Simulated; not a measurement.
# Relative stability

The two ends of one reaction step of C₅H₁₅OSi, doublet (PBE0-D4/def2-TZVP).

A:

```
22
angstrom
H 1.6092 -0.7518 0.4704
C 0.8031 -1.3459 0.0314
Si -0.8546 -0.4986 0.2646
C -0.8674 1.1429 -0.6436
C -1.1462 -0.1991 2.0921
C -2.2142 -1.5970 -0.4198
O 2.4222 1.6999 0.3191
C 2.8992 1.6756 -0.9501
H 1.0276 -1.4951 -1.0288
H 0.8110 -2.3277 0.5130
H -0.1138 1.8203 -0.2329
H -0.6616 1.0087 -1.7095
H -1.8415 1.6317 -0.5535
H -0.3637 0.4407 2.5090
H -2.1078 0.2920 2.2649
H -1.1455 -1.1378 2.6529
H -3.1965 -1.1328 -0.2965
H -2.2362 -2.5634 0.0915
H -2.0685 -1.7885 -1.4866
H 2.2041 2.1080 -1.6840
H 3.2514 0.6830 -1.2650
H 3.7897 2.3350 -0.9386
```

B:

H1  (1.875, 0.195, 0.391)
C2  (0.620, -1.440, -0.359)
Si3  (-0.929, -0.524, 0.112)
C4  (-1.047, 1.042, -0.907)
C5  (-0.869, -0.119, 1.938)
C6  (-2.408, -1.626, -0.247)
O7  (2.285, 1.045, 0.604)
C8  (2.932, 1.522, -0.551)
H9  (1.044, -1.412, -1.360)
H10  (1.104, -2.158, 0.300)
H11  (-0.226, 1.721, -0.664)
H12  (-1.010, 0.826, -1.978)
H13  (-1.986, 1.564, -0.705)
H14  (-0.027, 0.542, 2.162)
H15  (-1.787, 0.386, 2.251)
H16  (-0.764, -1.024, 2.542)
H17  (-3.336, -1.114, 0.024)
H18  (-2.356, -2.556, 0.324)
H19  (-2.462, -1.884, -1.308)
H20  (2.238, 1.671, -1.387)
H21  (3.737, 0.854, -0.882)
H22  (3.373, 2.487, -0.300)
(Å)

Computed with an electronic-structure code (basis: def2-TZVPP); correlated methods freeze the cores; orbitals are unrestricted. B3LYP uses VWN-RPA correlation.

(1) Which structure is lower at CCSD(T), and by how much? (To be estimated.)

(2) Do the other methods give the same order? (A judgement: the text doesn't fix the answer.)

T1 diagnostic: at most 0.013. ⟨S²⟩ of the unrestricted Hartree–Fock references: 0.76 (a pure state has 0.75).

Answers

(1) Computed: B, by 23.6 kJ/mol (electronic energy, against the other). By their contacts, A is a complex of C₄H₁₂Si (C[Si](C)(C)C) + CH₃O ([CH3][O]) and B is a complex of C₄H₁₁Si ([CH2][Si]([CH3])([CH3])[CH3]) + CH₄O ([CH3][OH]).

(2) By the calculation: Not all: HF gives the other order.

| method | E(B) − E(A) (kJ/mol) |
| --- | --- |
| SPW92 | -29.5 |
| PBE-D4 | -17.3 |
| BLYP-D4 | -15.1 |
| r2SCAN-D4 | -18.8 |
| B97M-V | -8.8 |
| PBE0-D4 | -15.9 |
| B3LYP-D4 | -15.0 |
| r2SCAN0-D4 | -15.9 |
| BHLYP-D4 | -8.7 |
| CAM-B3LYP-D4 | -16.6 |
| wB97X-V | -11.9 |
| wB97M-V | -16.3 |
| B2PLYP | -19.9 |
| PBE-QIDH | -22.0 |
| RPA on PBE | -14.0 |
| HF | 13.7 |
| MP2 | -42.9 |
| CCSD | -21.1 |
| CCSD(T) | -23.6 |

Labels in which every atom is bracketed show which atoms are joined, not bond orders.

For scale, one of the runs: CCSD(T)/def2-TZVPP, 438 basis functions, launched by `dft run in.yaml --threads 4 --pin off --events-out ev --progress --plain --max-ram 46080MiB --backend cuda --devices 0, --max-vram 37GiB`. Hardware: 4 CPU threads of an AMD EPYC 7R13 and a share of one NVIDIA H100, shared host. Wall time 2.4 min; peak host memory 2 GiB.
